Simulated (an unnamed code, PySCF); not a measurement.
System: C₄H₄N (charge 0, doublet). It need not be the lowest isomer of its formula. 
Coordinates optimised at B3LYP-D3(BJ)/def2-TZVP (unnamed code):
```
C
C 1 1.3021
H 2 1.0845 1 122.09
H 2 1.0917 3 116.69 1 -180.00
C 1 1.4798 2 139.30 3 180.00
H 5 1.0939 1 110.46 2 -121.15
H 5 1.0939 6 106.61 1 120.05
C 5 1.4660 6 108.73 7 117.06
N 8 1.1497 6 151.63 5 -175.33
```
Charge 0, spin multiplicity 2.

Dipole moments at this geometry, in debye (magnitudes).

```
level                program  dipole (D)
-------------------  -------  ----------
SVWN5/def2-TZVPD     unnamed        3.11
revPBE/def2-TZVPD    unnamed        3.07
PBE0/def2-TZVPD        PySCF        3.17
r2SCAN0/def2-TZVPD   unnamed        3.26
M06-2X/def2-TZVPD      PySCF        3.18
LC-wPBE/def2-TZVPD   unnamed        3.19
wB97M-V/def2-TZVPD   unnamed        3.13
wB97X-V/def2-TZVPD   unnamed        3.15
CCSD(T)/aug-cc-pVDZ  unnamed        3.04
```
